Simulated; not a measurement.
Ideal-gas functions of `[CH3][GeH2][F]` at 600 K and 1 bar, from a frequency run at PBE0-D4/def2-TZVP.

Molar mass 108.66 g/mol, point group Cs (symmetry number 1), electronic degeneracy 1, moments of inertia 37.921, 81.915, 110.134 u Å². Harmonic wavenumbers (cm⁻¹, unscaled): 119, 197, 464, 620, 648, 684, 733, 856, 857, 878, 1268, 1449, 1453, 2159, 2163, 3065, 3155, 3166.

Use S(trans) = R[1.5 ln M + 2.5 ln T − 1.1517]; rotational temperatures θ = 24.2544 K / I; S(rot) = R[ln(√π/σ · √(T³/θAθBθC)) + 1.5]; for each mode x = 1.438777 ν̃/T, S = R[x/(eˣ − 1) − ln(1 − e⁻ˣ)] and H = RT x/(eˣ − 1); 1 cm⁻¹ = 0.0119627 kJ/mol; R = 8.31446 J/(mol·K).

Q: By hand: the entropy, in J/(mol·K).

A: Translation 181.9. Rotation: θ = 0.6396, 0.2961, 0.2202 K, giving 110.2. Vibration, mode by mode: 18.77, 14.63, 7.84, 5.74, 5.44, 5.07, 4.62, 3.66, 3.65, 3.51, 1.68, 1.18, 1.18, 0.29, 0.29, 0.04, 0.04, 0.04, in all 77.7. Electronic 0.0. Sum 369.8 J/(mol·K).

Q: By hand: H − E and G − E in kJ/mol, counted from the electronic energy.

A: Zero-point energy ½ × 23934 × 0.0119627 = 143.2; thermal vibration 25.7; translation, rotation and pV give 4 RT = 20.0. H − E = 188.9 kJ/mol, and G − E = 188.9 − 600 × 369.8/1000 = -33.0 kJ/mol.

Vibration gives 21 % of the entropy, 18.8 J/(mol·K) of it from the mode under 150 cm⁻¹: soft modes count most, and the harmonic formula is weakest for them.

Wall times of runs on this molecule (8 atoms): PBE0-D4/def2-TZVP relaxation, 12 s; PBE0-D4/def2-TZVP vibrational analysis, 66 s. They ran on 2 threads (processor not recorded). The program was a development build.
